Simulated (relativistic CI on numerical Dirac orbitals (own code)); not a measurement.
## Forbidden lines of Ts17+

Method of calculation: Dirac-Coulomb-Breit CI, KLI orbitals optimised for each configuration, model QED (radiative potential, 1s self-energy scaled to tabulated hydrogen-like ionisation energies up to Z = 110 and extrapolated), unscaled Slater integrals (own radial code, finite nucleus).

CI space (outside the closed core [Xe] 4f14 5d10): 5f14.6s2.6p6, 5f14.6s2.6p5.6d, 5f14.6s2.6p5.6f, 5f14.6s.6p6.6d, 5f13.6s2.6p6.5g, 5f14.6s2.6p5.7s, 5f13.6s2.6p6.6d, 5f14.6s2.6p5.6g, 5f14.6s.6p6.6f, 5f14.6s2.6p5.5g, 5f14.6s2.6p5.7p. Double excitations out of closed p, d and f shells are left out; levels of such configurations are missing from the list, as are those of other unlisted configurations, and high levels can miss mixing partners.

```
λ vac (Å)                      Lower                       Upper  Type   A (s⁻¹)        gf  Branching (%)
   153.49  5f14.6s2.6p5.6d 3P°_0 [2]  5f13.6s2.6p6.6d 1D°_2 [24]    E2  5.41e+05  9.55e-06           47.8
   156.09  5f14.6s2.6p5.6d 3P°_1 [3]  5f13.6s2.6p6.6d 3G°_3 [27]    E2  3.19e+05  8.14e-06           32.5
   157.59  5f14.6s2.6p5.6d 3P°_1 [3]  5f13.6s2.6p6.6d 1D°_2 [24]    E2  3.71e+05  6.90e-06           32.8
   157.89  5f14.6s2.6p5.6d 3P°_1 [3]  5f14.6s2.6p5.5g 3F°_3 [23]    E2  7.19e+05  1.88e-05           41.3
   158.63  5f14.6s2.6p5.6d 3P°_0 [2]  5f14.6s2.6p5.5g 3F°_2 [18]    E2  2.43e+05  4.59e-06           17.8
   159.20  5f14.6s2.6p5.6d 3F°_3 [4]  5f14.6s2.6p5.5g 3H°_5 [25]    E2  2.64e+06  1.10e-04           96.2
   161.78  5f14.6s2.6p5.6d 3D°_2 [5]  5f14.6s2.6p5.5g 3F°_3 [23]    E2  3.62e+05  9.93e-06           20.8
   163.01  5f14.6s2.6p5.6d 3P°_1 [3]  5f14.6s2.6p5.5g 3F°_2 [18]    E2  2.80e+05  5.58e-06           20.5
   165.85  5f14.6s2.6p5.6d 3F°_3 [4]  5f14.6s2.6p5.5g 3F°_2 [18]    M1  3.93e+05  8.10e-06           28.8
   176.65  5f14.6s2.6p5.6d 3F°_4 [6]  5f14.6s2.6p5.5g 3H°_5 [25]    E2  8.25e+04  4.25e-06            3.0
   178.41  5f14.6s2.6p5.6d 3P°_1 [3]  5f13.6s2.6p6.6d 3F°_3 [16]    E2  1.17e+05  3.90e-06           40.5
   178.55  5f14.6s2.6p5.6d 3P°_0 [2]  5f13.6s2.6p6.6d 3P°_2 [14]    E2  1.18e+05  2.83e-06           35.6
   180.27  5f14.6s2.6p5.6d 3F°_3 [4]  5f13.6s2.6p6.6d 3G°_4 [17]    E2  9.29e+04  4.07e-06           36.9
   181.81  5f14.6s2.6p5.6d 3D°_2 [5]  5f13.6s2.6p6.6d 3G°_4 [17]    E2  1.57e+05  7.00e-06           62.3
   183.38  5f14.6s2.6p5.6d 3D°_2 [5]  5f13.6s2.6p6.6d 3F°_3 [16]    E2  1.48e+05  5.21e-06           51.2
   184.12  5f14.6s2.6p5.6d 3P°_1 [3]  5f13.6s2.6p6.6d 3P°_2 [14]    E2  1.61e+05  4.09e-06           48.5
   184.79  5f14.6s2.6p5.6d 3F°_3 [4]  5f13.6s2.6p6.6d 3H°_5 [15]    E2  1.49e+05  8.41e-06           99.5
   185.35  5f14.6s2.6p5.6d 3D°_3 [8]  5f13.6s2.6p6.6d 3F°_4 [26]    E2  3.14e+05  1.45e-05           93.7
   205.36  5f14.6s2.6p5.6d 1P°_1 [9]  5f14.6s2.6p5.5g 3F°_3 [23]    E2  1.36e+05  6.02e-06            7.8
   282.34  5f14.6s2.6p5.6d 3P°_1 [3]  5f14.6s2.6p5.7s 3P°_2 [10]    E2  1.25e+05  7.46e-06           19.1
```

Terms are leading LS components. Brackets give the number of a level in order of energy, since labels repeat. The list gives strong lines, with weight on those to low levels. Levels whose partners in the same complex of configurations lie outside the list can be far off, and so can their lines. Rates are taken at the computed energies, electric ones in the length gauge.

At this charge energies of transitions that change n are usually good to better than 1 %, and those within a shell (Δn = 0) to a few per cent.

LS names give the leading component of a level, which can be under half, so a name can repeat, a term be missing and a line seem to break the LS rules.

Cost: the run behind this needed 1.5 s on one thread of Arm Neoverse V1. The host was shared with other jobs, which can slow a run.
